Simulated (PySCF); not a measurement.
Atom-mapped SMILES (the numbers label the heavy atoms): `[AsH3+:1][AlH2-:2][CH:3]1[CH2:4][CH2:5][CH2:6]1`; H(Xn) means a hydrogen on atom n. Ha(C4), Ha(C5), Ha(C6) are cis to Al2 on the ring; Hb(C4), Hb(C5), Hb(C6) are trans to Al2 on the ring.

Geometry: PBE0-D3(BJ)/def2-SVP; GIAO absolute shieldings from PySCF 2.14, gas phase, non-relativistic, averaged over equivalent atoms.

At BHandHLYP/pcSseg-1 (193 basis functions, 27 s wall time on 1 thread of an Arm Neoverse V1, shared host):
| atoms | σ (ppm) |
| --- | --- |
| As1 | 1786.8 |
| Al2 | 427.0 |
| C4/C6 | 158.9 |
| C5 | 159.7 |
| C3 | 171.3 |
| H(Al2) | 27.44 |
| H(As1) | 27.86 |
| Hb(C4)/Hb(C6) | 29.02 |
| Hb(C5) | 29.59 |
| Ha(C4)/Ha(C6) | 29.88 |
| Ha(C5) | 30.35 |
| H(C3) | 30.38 |

Problem. What do these become at BP86/pcSseg-1?

Solution. 
| atoms | σ at BP86/pcSseg-1 | change |
| --- | --- | --- |
| As1 | 1730.5 | -56.3 |
| Al2 | 404.4 | -22.6 |
| C4/C6 | 151.6 | -7.3 |
| C5 | 152.6 | -7.1 |
| C3 | 162.9 | -8.4 |
| H(Al2) | 26.86 | -0.58 |
| H(As1) | 27.60 | -0.26 |
| Hb(C4)/Hb(C6) | 28.67 | -0.35 |
| Hb(C5) | 29.26 | -0.33 |
| Ha(C4)/Ha(C6) | 29.45 | -0.43 |
| Ha(C5) | 29.89 | -0.46 |
| H(C3) | 29.84 | -0.54 |

The largest change is at As1 (arsenic bonded to Al, 3 H). Cost: 193 basis functions, 40 s wall time on 1 thread of an Arm Neoverse V1, shared host. The order of the carbon signals is the same at both levels.

Relativistic effects, spin–orbit coupling among them, are left out; they matter for As and for the light atoms bonded to it.
